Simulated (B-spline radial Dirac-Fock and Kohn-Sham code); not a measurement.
Cm⁶⁺: non-radiative channels of the M2 vacancy

System: Cm⁶⁺ in the configuration [Rn] 5f4, inside a Watson sphere of charge -6 and radius 3 Å (a model of the Madelung potential; inside it an electron's potential energy is raised by 28.8 eV).

Input of the calculation (task.json; shells as n, l, electrons):

```json
{"items": [{
  "Z": 96,
  "q": 6,
  "cfg": [[1, 0, 2], [2, 0, 2], [2, 1, 6], [3, 0, 2], [3, 1, 6], [3, 2, 10], [4, 0, 2], [4, 1, 6], [4, 2, 10], [4, 3, 14], [5, 0, 2], [5, 1, 6], [5, 2, 10], [5, 3, 4], [6, 0, 2], [6, 1, 6]],
  "A": 247,
  "rrms": 5.8153,
  "watson": [-6, 3.0],
  "do": ["binding", "quiet", "decay"],
  "holes": ["K", "L1", "L2", "L3", "M1", "M2", "M3", "M4", "M5", "N1", "N2", "N3", "N4", "N5", "N6", "N7"]
}]}
```

Run with: `python xray_run.py task.json out`

These are calculated numbers from an atomic code on a B-spline grid; the model is independent-particle rates on relativistic LDA orbitals of the hole state (multipoles up to L = 3, Coulomb Auger matrix elements, transition energies from Dirac-Fock). Kinetic energies are configuration averages from the vacuum level; the two-hole energies are estimated from single-hole states.

```tsv
transition	kinetic energy (eV)	width (meV)	share (%)
M2-M3N4	55.67	145	1.0
M2-M4N2	86.13	849	5.6
M2-M3N5	111.0	302	2.0
M2-M5N1	118.8	121	0.8
M2-M5N2	300.5	950	6.2
M2-M4N3	386.7	508	3.3
M2-M3N6	491.3	477	3.1
M2-M3N7	506.8	377	2.5
M2-M4N4	676.3	276	1.8
M2-M4N5	729.2	480	3.2
M2-M4N6	1113.2	2690	17.7
M2-M4N7	1125.6	4260	27.9
M2-M4O1	1233.4	210	1.4
M2-M4O2	1309.8	174	1.1
M2-M5N6	1325.7	153	1.0
M2-M4O3	1385.6	120	0.8
M2-M4O5	1513.8	108	0.7
M2-M5O2	1524.6	146	1.0
M2-M4O7	1639.6	125	0.8
M2-N2N3	3114.3	156	1.0
M2-N2N4	3407.8	161	1.1
M2-N2N5	3456.0	250	1.6
M2-N2N7	3851.0	169	1.1
M2-N6N7	4872.8	177	1.2
```

Coster-Kronig rates are the weakest part of this model and often come out 1.5 to 2.5 times too large. The listed channels hold 88 % of the non-radiative rate. Summed by principal shells, of 15.2 eV in all: MMN 77.6 %, MNN 9.0 %, MMO 9.0 %, MNO 2.6 %, MMP 1.2 %, MNP 0.3 %.
